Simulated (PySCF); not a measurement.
Lowest empty level (eV) of eight silicon and germanium compounds: PBE beside M06-2X, computed with PySCF for isolated molecules in the bases named; differences from unrounded values. The eight are the first of their class met in an unordered collection, after screening for sound electronic states; none was chosen by its value. Each molecule has one DFT geometry for both levels.

| molecule | basis | M06-2X | PBE | difference |
|---|---|---|---|---|
| CH₁₀O₂Si₃, SMILES [SiH3][SiH2][Si@@H](O)CO | def2-TZVP | 0.59 | -1.01 | -1.60 |
| C3H6F2Si, SMILES F[C@@H]1C([SiH3])[C@H]1F | def2-TZVP | 1.30 | -0.30 | -1.60 |
| Ge(H)(Br)(NH2)2 (BrGeH₅N₂), SMILES [GeH]([NH2])([NH2])[Br] | def2-TZVP | 1.07 | -0.93 | -2.00 |
| Si(H)(F)(Br)(Me) (CH4BrFSi), SMILES F[SiH](C)Br | def2-TZVP | 1.23 | -0.46 | -1.69 |
| CH8O3Si2, SMILES C[Si](O)(O)[SiH2]O | def2-TZVP | 0.31 | -1.29 | -1.60 |
| C2H6GeSi, SMILES [CH]1[GeH2][SiH2]C=1 | def2-TZVP | 0.29 | -1.66 | -1.95 |
| CH8GeOSi, SMILES CO[SiH2][GeH3] | def2-TZVP | 0.55 | -1.04 | -1.59 |
| CH7BO2Si, SMILES OB(O)C[SiH3] | def2-TZVP | 0.69 | -0.72 | -1.41 |

PBE lies below M06-2X in 8 and above it in 0 of the eight; the mean signed difference is -1.68 and the largest -2.00 eV.
